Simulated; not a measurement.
Am81+, 14 electrons, occupied as [Ne] 3s2 3p2. Method: non-relativistic Kohn-Sham, TPSS, spin-polarised, spherical densities, point nucleus; open shells are filled with parallel spins first (spin-orbit coupling, left out, can overturn this in heavy ions); meta-GGA in the generalised Kohn-Sham scheme; relativity is left out, which matters for an element this heavy; computed with a radial shooting solver on a logarithmic mesh with Libxc functionals. Some entries of the table are withheld. Estimate them.

orbital,occ.,eigenvalue (eV),<r> (bohr),r(max) (bohr)
1s up,1,-115091.4,0.01590,0.01057
1s down,1,-115081.5,0.01590,0.01057
2s up,1,(1),0.06567,(2)
2s down,1,(3),0.06565,(4)
2p up,3,-25536.51,0.05533,0.04386
2p down,3,-25526.44,0.05532,0.04388
3s up,1,-10975.03,0.1526,0.1464
3s down,1,-10937.22,0.1528,0.1465
3p up,2,-10785.58,0.1434,0.1363
3p down,0,-10747.37,0.1435,0.1363

Answer. 
(1) 2s up eigenvalue (eV): -26031.09
(2) 2s up r(max) (bohr): 0.05674
(3) 2s down eigenvalue (eV): -26024.96
(4) 2s down r(max) (bohr): 0.05674

The calculation behind this took 0.08 s of wall time on one thread (processor not recorded).
